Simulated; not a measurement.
Candidate structures and what became of them. H8O2Si3, drawn as O[SiH2][SiH2]O[SiH3]. Multiplicity 1 throughout.

Atoms are numbered as in this geometry, which each start damages in one way:

```xyz
13

O      3.2391     0.2906    -0.8146
Si     2.1408    -0.0979     0.4454
Si     0.0487     0.0197    -0.3251
O     -1.0405    -0.3703     0.9477
Si    -2.6168    -0.2536     0.2695
H      3.0558     1.2414    -1.0218
H      2.3072     0.8520     1.5556
H      2.4066    -1.4625     0.9238
H     -0.0974    -0.9370    -1.4340
H     -0.1967     1.3889    -0.8063
H     -2.7697    -1.2117    -0.8374
H     -2.8680     1.1160    -0.2080
H     -3.6092    -0.5756     1.3053
```
Charge 0, spin multiplicity 1.

Calculation: PBE0/def2-TZVP, restricted as run.

ΔE is the electronic energy of the final structure above the lowest one found. Bonds are judged by distance (1.2 times the sum of covalent radii, 1.32 for bridging hydrogen, 1.5 where pieces are held stiffly; atoms across a flat four-ring of two O, N, S or halogen bridges, and doubly bridged s-block atoms, are not joined). These are local relaxations, not a global search.

```
                               start  first stationary point       final structure  point group  ΔE (kcal/mol)
-  ---------------------------------  ----------------------  --------------------  -----------  -------------
A     all coordinates scaled by 0.85       very flat minimum            same bonds           C1           31.7
B     all coordinates scaled by 1.40       very flat minimum            same bonds           C1           31.7
C                  H6 moved onto Si3                 minimum  [SiH3]O[SiH2]O[SiH3]           C2            0.0
D     all coordinates scaled by 1.20       very flat minimum            same bonds           C1           31.7
E     bond Si3-H9 stretched by 0.5 A       very flat minimum            same bonds           C1           31.7
F  positions of Si2 and O4 exchanged                 minimum                   ___           C1            ___
```

Estimate the withheld entries.


- F, ΔE (kcal/mol): 96.0
- F, final structure: lost O–Si, Si–H, Si–H, Si–O …; formed O–Si, Si–O, Si–Si, O–H … (bonds: 3 H–O, 5 H–Si, 2 O–Si, 2 Si–Si)
